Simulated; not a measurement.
Reactions of `C[CH2][Al]([CH3])[CH3]`.

Gas-phase electronic energies from the program, PBE0-D4/def2-TZVP geometries. CCSD(T)/CBS adds triple-zeta CCSD(T) − MP2 to the extrapolated MP2 energy (def2 sets, frozen cores). This one scheme is used for every species. DFT in def2-TZVPP. Open shells (•) are unrestricted, without spin–orbit coupling. Elements past krypton have def2 core potentials. For In, Se, Te outer-core shells are correlated without core-valence functions, which leaves a few kJ/mol of doubt a bond. Scalar relativity is left out up to krypton. One conformer a species, not always the lowest. Close contacts that the SMILES don't draw, and that count in the energies: Cl···Al 2.50 Å in `[CH3][Al]([CH3])[CH2]Cl`; O···B 1.68 Å in `BCO`.

```
                                                             reaction  CCSD/CBS(def2) (eV)  ωB97X-V (eV)  PBE0-D4 (eV)  CCSD(T)/CBS(def2) (eV)
       `C[CH2][Al]([CH3])[CH3]` + H₂O → `C[CH2][Al]([CH3])[OH]` + CH₄                -1.56         -1.58         -1.50                   -1.55
     `C[CH2][Al]([CH3])[CH3]` + H₂Te → `[CH3][Al]([CH3])[TeH]` + `CC`                -1.57         -1.48         -1.56                   -1.57
     `C[CH2][Al]([CH3])[CH3]` + HCl → `[CH3][Al]([CH3])[CH2]Cl` + CH₄                -0.08         -0.12         -0.12                   -0.11
      `C[CH2][Al]([CH3])[CH3]` + BH₃ → `[BH2][Al]([CH3])[CH2]C` + CH₄                 0.22          0.21          0.16                    0.22
       `C[CH2][Al]([CH3])[CH3]` → `[CH2][Al]([CH3])[CH3]`• + `[CH3]`•                 3.65          3.82          3.74                    3.78
       `C[CH2][Al]([CH3])[CH3]` + `BCO` → `BCOC` + `C[CH2][AlH][CH3]`                 0.80          0.77          0.87                    0.87
       `C[CH2][Al]([CH3])[CH3]` + HCl → `C[CH2][Al]([CH3])[Cl]` + CH₄                -1.94         -1.93         -1.91                   -1.93
     `C[CH2][Al]([CH3])[CH3]` + H₂Se → `[CH3][Al]([CH3])[SeH]` + `CC`                -1.58         -1.53         -1.57                   -1.58
    `C[CH2][Al]([CH3])[CH3]` → `C[CH2][AlH][CH3]` + `[CH2]` (triplet)                 4.84          5.04          4.93                    4.97
`C[CH2][Al]([CH3])[CH3]` + `[InH3]` → `[CH3][Al]([CH3])[InH2]` + `CC`                -0.66         -0.57         -0.67                   -0.66
```

Largest T1 diagnostic: 0.014, for `[InH3]`.

Wall times of runs on species here (2 to 16 atoms): PBE0-D4/def2-TZVPP single point (22 runs), 0.2 to 4.3 s each; wB97X-V/def2-TZVPP single point (22 runs), 0.5 to 11 s each; PBE0-D4/def2-TZVP relaxation (22 runs), 0.65 s to 2.2 min each; CCSD(T)/def2-TZVPP single point (22 runs), 0.25 s to 17 min each; PBE0-D4/def2-TZVP vibrational analysis (20 runs), 0.8 s to 4.8 min each. They ran on 2 to 4 threads of various AMD EPYC, Arm Neoverse and Intel Xeon processors (where recorded). Some hosts were shared with other jobs. The program was a development build.
